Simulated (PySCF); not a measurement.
Shieldings and the share of exact exchange

Molecule: `N[Si@H](C)[SiH2]Br`, CH8BrNSi2.

Molfile (atoms numbered from 1):
```
CH8BrNSi2
     RDKit          3D

 13 12  0  0  0  0  0  0  0  0999 V2000
   -0.6782    0.9642    0.5738 C   0  0  0  0  0  0  0  0  0  0  0  0
    0.6464   -0.0113    1.4749 Si  0  0  1  0  0  4  0  0  0  0  0  0
    1.3242   -1.2022    0.4091 N   0  0  0  0  0  0  0  0  0  0  0  0
    2.4997    1.2986    2.0645 Si  0  0  0  0  0  4  0  0  0  0  0  0
    4.0584   -0.1809    2.7429 Br  0  0  0  0  0  0  0  0  0  0  0  0
   -0.2726    1.4108   -0.3461 H   0  0  0  0  0  0  0  0  0  0  0  0
   -1.5193    0.3083    0.2963 H   0  0  0  0  0  0  0  0  0  0  0  0
   -1.0801    1.7667    1.2111 H   0  0  0  0  0  0  0  0  0  0  0  0
    0.0639   -0.5271    2.7634 H   0  0  0  0  0  0  0  0  0  0  0  0
    0.7122   -1.8750   -0.0424 H   0  0  0  0  0  0  0  0  0  0  0  0
    2.1883   -1.6514    0.6986 H   0  0  0  0  0  0  0  0  0  0  0  0
    3.0882    2.0636    0.9238 H   0  0  0  0  0  0  0  0  0  0  0  0
    2.2700    2.2444    3.1981 H   0  0  0  0  0  0  0  0  0  0  0  0
  1  2  1  0
  2  3  1  0
  2  4  1  0
  4  5  1  0
  1  6  1  0
  1  7  1  0
  1  8  1  0
  2  9  1  1
  3 10  1  0
  3 11  1  0
  4 12  1  0
  4 13  1  0
M  END
```

GIAO shieldings (ppm, equivalent atoms averaged) in PySCF on the PBE0-D3(BJ)/def2-SVP geometry, basis pcSseg-1, gas phase, non-relativistic:

| functional | exact exchange (%) | σ(Si4) | σ(Si2) | σ(N3) | σ(Br5) |
| --- | --- | --- | --- | --- | --- |
| BLYP | 0 | 346.5 | 352.0 | 248.1 | 2835.4 |
| BP86 | 0 | 356.9 | 361.3 | 251.5 | 2857.7 |
| PBE | 0 | 359.8 | 362.4 | 252.1 | 2861.7 |
| B3LYP | 20 | 360.6 | 365.4 | 252.8 | 2876.3 |
| mPW1PW91 | 25 | 374.1 | 377.3 | 256.5 | 2902.9 |
| BHandHLYP | 50 | 381.7 | 385.2 | 258.3 | 2924.9 |
| HF | 100 | 419.3 | 419.9 | 265.1 | 2989.6 |

(1) Fit each shielding as a line in the percentage of exact exchange.

(2) What does the line predict for PBE0 (25 %), and what does the run give?

Answers

(1) σ(Si4) = 353.4 + 0.64 x (rms 5.0 ppm); σ(Si2) = 357.9 + 0.61 x (rms 4.1 ppm); σ(N3) = 250.8 + 0.15 x (rms 1.4 ppm); σ(Br5) = 2854.0 + 1.39 x (rms 9.7 ppm). The functionals also differ in their semilocal parts, which the line can't hold; Hartree–Fock has no correlation at all.

(2) σ(Si4): 369.4 predicted, 376.7 computed; σ(Si2): 373.1 predicted, 378.7 computed; σ(N3): 254.6 predicted, 257.4 computed; σ(Br5): 2888.8 predicted, 2907.7 computed ppm.

Cost: 8 timed runs behind this (inputs of 13 atoms) took 9.8 to 22 s of wall time each (median 16 s), on one thread of Arm Neoverse V1 or Arm Neoverse V2. For example: HF/pcSseg-1 NMR shielding, 9.8 s; PBE0/pcSseg-1 NMR shielding, 16 s; B3LYP/pcSseg-1 NMR shielding, 16 s; BHandHLYP/pcSseg-1 NMR shielding, 17 s; PBE/pcSseg-1 NMR shielding, 22 s; BP86/pcSseg-1 NMR shielding, 22 s. The times give a sense of scale, and aren't a controlled comparison. The hosts were shared with other jobs.
